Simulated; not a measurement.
Computed with an electronic-structure code on PBE0-D4/def2-TZVP structures; ΔE is electronic, products minus reactants. CCSD(T)/CBS adds triple-zeta CCSD(T) − MP2 to the extrapolated MP2 energy (def2 sets, frozen cores). This one scheme is used for every species. Each species was taken in one conformer, which may not be the lowest.

`B[SiH](C)CO` + ethane → `B[SiH](C)CC` + CH₃OH  (formal exchange of groups at the Si–C bond)

`B[SiH](C)CO`:

Cartesian coordinates in Å:
```
B 0.962 0.822 -1.536
Si -0.019 -0.542 -0.426
C -1.812 0.006 -0.266
C 0.757 -0.661 1.302
O 0.853 0.628 1.904
H 1.732 1.617 -1.071
H 0.779 0.906 -2.716
H 0.041 -1.881 -1.092
H -2.275 0.171 -1.240
H -2.389 -0.757 0.263
H -1.872 0.933 0.309
H 0.121 -1.258 1.962
H 1.733 -1.166 1.277
H 1.387 1.183 1.330
```

`CC`:

Z-matrix (Å, degrees):
```
C
C 1 1.519
H 1 1.093 2 111.4
H 1 1.093 2 111.4 3 120.0
H 1 1.093 2 111.4 3 -120.0
H 2 1.093 1 111.4 3 180.0
H 2 1.093 1 111.4 3 -60.0
H 2 1.093 1 111.4 3 60.0
```

`B[SiH](C)CC`:

Cartesian coordinates in Å:
```
B 1.302 -1.719 -0.005
Si 0.650 0.176 0.149
C 1.615 1.380 -0.923
C -1.204 0.374 -0.129
C -2.061 -0.465 0.814
H 0.586 -2.666 0.157
H 2.458 -1.958 -0.210
H 0.931 0.491 1.593
H 1.455 1.175 -1.985
H 2.687 1.302 -0.726
H 1.308 2.410 -0.730
H -1.451 1.437 -0.023
H -1.426 0.120 -1.172
H -1.839 -1.531 0.713
H -3.128 -0.332 0.618
H -1.882 -0.195 1.858
```

CH₃OH:

Z-matrix (Å, degrees):
```
C
O 1 1.409
H 1 1.097 2 112.4
H 1 1.090 2 107.0 3 -118.5
H 1 1.097 2 112.4 3 123.0
H 2 0.959 1 108.5 3 -61.6
```

| species | SCS-MP2/def2-TZVPP energy (Eh) |
| --- | --- |
| `B[SiH](C)CO` | -470.32855 |
| `CC` | -79.64041 |
| `B[SiH](C)CC` | -434.44930 |
| CH₃OH | -115.52242 |

Q: Work out ΔE.

A: ΔE = (-434.44930) + (-115.52242) − (-470.32855) − (-79.64041) = -0.00276 Eh = -7.2 kJ/mol. CCSD(T)/CBS gives -6.9 kJ/mol.

Largest T1 diagnostic among the species: 0.011.

From PBE to PBE0 (25 % exact exchange), in def2-TZVPP and without D4, ΔE moves by −3.2 kJ/mol.

Wall-clock times of runs on species here (6 to 16 atoms): PBE0-D4/def2-TZVPP single point (4 runs), 0.65 to 2.8 s each; PBE0-D4/def2-TZVP relaxation (4 runs), 2.7 to 90 s each; PBE0-D4/def2-TZVP vibrational analysis (3 runs), 20 s to 2.5 min each; CCSD(T)/def2-TZVPP single point (4 runs), 6 s to 9.3 min each. They ran on 2 to 4 threads of AMD EPYC 9B14 or AMD EPYC 9R14 (where recorded). Some hosts were shared, so the times are rough. The program was a development build.
